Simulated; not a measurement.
```yaml
crystal:
  periodic: [false, false, false]
  atoms:
    - {symbol: H, position_ang: [-6.773959, -0.298486, 0.459218]}
    - {symbol: C, position_ang: [-5.782546, -0.057914, 0.068666]}
    - {symbol: C, position_ang: [-4.671101, -0.453305, 0.720476]}
    - {symbol: C, position_ang: [-3.306878, -0.195017, 0.305813]}
    - {symbol: C, position_ang: [-2.816216, 0.488369, -0.804497]}
    - {symbol: C, position_ang: [-1.411856, 0.530754, -0.867734]}
    - {symbol: C, position_ang: [-0.784356, -0.121383, 0.195622]}
    - {symbol: C, position_ang: [0.611623, -0.299745, 0.491400]}
    - {symbol: C, position_ang: [1.644533, 0.165507, -0.265624]}
    - {symbol: C, position_ang: [3.044912, 0.000824, 0.010179]}
    - {symbol: C, position_ang: [4.108043, 0.468438, -0.755445]}
    - {symbol: C, position_ang: [5.378865, 0.143652, -0.217263]}
    - {symbol: C, position_ang: [5.288692, -0.569291, 0.957465]}
    - {symbol: S, position_ang: [3.649555, -0.850189, 1.412783]}
    - {symbol: S, position_ang: [-1.984398, -0.783635, 1.269172]}
    - {symbol: H, position_ang: [-5.737163, 0.512625, -0.864177]}
    - {symbol: H, position_ang: [-4.784685, -1.023214, 1.650838]}
    - {symbol: H, position_ang: [-3.470816, 0.945078, -1.549929]}
    - {symbol: H, position_ang: [-0.856960, 1.024411, -1.668272]}
    - {symbol: H, position_ang: [0.845101, -0.858599, 1.406319]}
    - {symbol: H, position_ang: [1.427825, 0.725181, -1.183213]}
    - {symbol: H, position_ang: [3.955405, 1.029749, -1.680186]}
    - {symbol: H, position_ang: [6.329542, 0.423873, -0.675421]}
    - {symbol: H, position_ang: [6.096818, -0.947694, 1.583821]}
basis:
  gaussian: {orbitals: def2-TZVP}
magnetization: {spin_polarized: true, initial_magnetization: 2}
hamiltonian: {xc: pbe0, dispersion: d4}
scf: {omitted_lower_state_checks: [starts]}
output: {orbitals: {seedname: orbitals}}
```

```sh
$ dft run in.yaml --threads 4 --pin off --events-out ev --progress --plain --max-ram 6963MiB
```

Question: Does this run fit into the memory that it is given?

Answer: No. It has 506 basis functions, and the program plans for 8 GiB where 7 GiB are given.

Timing: the PBE0-D4/def2-TZVP single point behind this (24 atoms in its input) lasted 4.5 s of wall time on 4 threads of Intel Xeon 6975P-C. The host was shared, and the program was a development build.
